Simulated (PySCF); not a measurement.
NICS in rings of unrelated molecules.

Probes without a nucleus sit at each ring's centroid and 1 Å off its mean plane on both sides; NICS is minus the shielding there, NICSzz its component along the normal. Level: GIAO PBE0/pcSseg-1 (PySCF, non-relativistic, gas phase) on the GFN2-xTB geometries, one conformer each. Atom numbers follow the mapped SMILES.

**Question.** Order these rings by mean NICS(1)zz, lowest (most negative) first (ppm).
A. ring N2–C3–P4–C5–N7 in `[CH3:1][n:2]1[cH:3][p:4][c:5]([Cl:6])[n:7]1`
B. ring C2–O3–C4–C8–C9 in `[CH3:1][c:2]1[o:3][c:4]([C:5](=[O:6])[F:7])[cH:8][c:9]1[CH:10]=[O:11]`
C. ring C3–C4–Si5 in `[N:1]#[C:2][C@@H:3]1[CH2:4][Si@@H:5]1[CH2:6][SiH3:7]`
D. ring P2–C4–C5 in `[CH3:1][P@@:2]1(=[NH:3])[CH2:4][C@H:5]1[SiH3:6]`
E. ring C2–C3–S4–Si5–Si6 in `[CH3:1][C:2]1=[CH:3][S:4][SiH2:5][Si@@:6]1([SiH3:7])[PH2:8]`
F. ring Si6–C7–C8–Si9–O10 in `[CH3:1][N:2]([CH3:3])[C:4](=[O:5])[Si@H:6]1[CH2:7][CH2:8][SiH2:9][O:10]1`
G. ring C4–C5–C7 in `[CH3:1][CH:2]([CH3:3])[C:4]1=[C:5]([F:6])[C@@H:7]1[CH3:8]`

**Answer.** A (-27.0), B (-22.4), C (-15.3), D (-12.7), G (-8.5), F (-1.9), E (1.1).

```json
{"SMILES": "Cn1cpc(Cl)n1", "ring": "5-membered ring with 2 N and P; formal bonds all aromatic", "NICS(0)": "-12.6", "NICS(1)": "-11.7", "NICS(1)zz": "-27.0", "HOMA": "0.85", "rms pucker (Å)": "0.00", "ring atoms with four or more neighbours": "0"}
{"SMILES": "Cc1oc(C(=O)F)cc1C=O", "ring": "5-membered ring with O; formal bonds all aromatic", "NICS(0)": "-10.7", "NICS(1)": "-9.9", "NICS(1)zz": "-22.4", "HOMA": "0.55", "rms pucker (Å)": "0.00", "ring atoms with four or more neighbours": "0"}
{"SMILES": "N#C[C@@H]1C[Si@@H]1C[SiH3]", "ring": "3-membered ring with Si; formal bonds all single", "NICS(0)": "-26.6", "NICS(1)": "-7.9", "NICS(1)zz": "-15.3", "HOMA": "–", "rms pucker (Å)": "0.00", "ring atoms with four or more neighbours": "3"}
{"SMILES": "C[P@@]1(=N)C[C@H]1[SiH3]", "ring": "3-membered ring with P; formal bonds all single", "NICS(0)": "-26.2", "NICS(1)": "-6.6", "NICS(1)zz": "-12.7", "HOMA": "–", "rms pucker (Å)": "0.00", "ring atoms with four or more neighbours": "3"}
{"SMILES": "CC(C)C1=C(F)[C@@H]1C", "ring": "3-membered carbocycle; formal bonds 1 double, 2 single", "NICS(0)": "-32.5", "NICS(1)": "-5.3", "NICS(1)zz": "-8.5", "HOMA": "–", "rms pucker (Å)": "0.00", "ring atoms with four or more neighbours": "1"}
{"SMILES": "CN(C)C(=O)[Si@H]1CC[SiH2]O1", "ring": "5-membered ring with O and 2 Si; formal bonds all single", "NICS(0)": "-4.9", "NICS(1)": "-2.8", "NICS(1)zz": "-1.9", "HOMA": "–", "rms pucker (Å)": "0.15", "ring atoms with four or more neighbours": "4"}
{"SMILES": "CC1=CS[SiH2][Si@@]1([SiH3])P", "ring": "5-membered ring with S and 2 Si; formal bonds 1 double, 4 single", "NICS(0)": "-3.6", "NICS(1)": "-2.8", "NICS(1)zz": "1.1", "HOMA": "–", "rms pucker (Å)": "0.11", "ring atoms with four or more neighbours": "2"}
```

NICS(0) gives another order. The isotropic NICS(1) ties some rings at the printed digit and otherwise keeps the order. HOMA uses Krygowski's 1993 parameters; it is left out where a ring has a four-coordinate atom, a triple bond, no multiple bond or a kind of bond without parameters. NICS(1) and NICS(1)zz are means over the two faces.

Cost: 7 timed runs behind this (PBE0/pcSseg-1 NMR shielding; inputs of 11 to 23 atoms) took 16 s to 1.9 min of wall time each (median 37 s), on one thread of various Arm Neoverse and Intel Xeon processors (where recorded). Some hosts were shared with other jobs.
